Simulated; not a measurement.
Consider the substitution at a C–O bond: `C=COB(C)S` + `N[SiH2][AlH2]` → `C=CN[SiH2][AlH2]` + `CB(O)S`.

Gas-phase electronic energies from the program, PBE0-D4/def2-TZVP geometries. CBS: MP2 limit from def2 TZ/QZ plus the TZ coupled-cluster correction, frozen cores. DFT in def2-TZVPP. B3LYP here is the variant with VWN-RPA as its local correlation; programs differ in this. Each species was taken in one conformer, which may not be the lowest.

```csv
level,ΔE (kcal/mol),difference from CCSD(T)/CBS
PBE-D4,-23.8,-4.0
PBE0-D4,-23.3,-3.5
B3LYP-D4,-19.2,0.6
ωB97X-V,-20.4,-0.6
B2PLYP,-18.7,1.1
r2SCAN,-23.3,-3.5
B3LYP,-16.8,3.0
HF/def2-TZVPP,-11.8,8.0
SCS-MP2/def2-TZVPP,-19.0,0.8
CCSD/def2-TZVPP,-18.3,1.5
HF/def2-QZVPP,-11.5,8.3
MP2/def2-QZVPP,-21.7,-1.9
SCS-MP2/def2-QZVPP,-18.8,1.0
HF/CBS(def2),-11.5,8.3
MP2/CBS(def2),-21.7,-1.9
CCSD/CBS(def2),-18.0,1.8
CCSD(T)/CBS,-19.8,0
```

Largest T1 diagnostic among the species: 0.016.

In def2-TZVPP, CCSD(T) changes the Hartree–Fock value by −8.2 kcal/mol (the triples alone add −1.8 kcal/mol) and MP2 changes it by −10.1 kcal/mol. The D4 term adds −2.4 kcal/mol with B3LYP and −1.1 kcal/mol with PBE0; it sums over pairs of atoms, weighted by their polarisabilities, and B3LYP, whose exchange is more repulsive, gets the larger term.

CCSD(T)/CBS has its own doubt, a few kJ/mol and more with outer-core shells, so smaller differences from it don't rank the levels.

Wall-clock times of runs on species here (9 to 13 atoms): PBE-D4/def2-TZVPP single point (4 runs), 1.2 to 2.6 s each on 2 to 4 threads; PBE0-D4/def2-TZVP vibrational analysis (2 runs), 69 to 87 s each on 2 threads. They ran on various AMD EPYC and Intel Xeon processors (where recorded). Some hosts were shared with other jobs. The program was a development build.
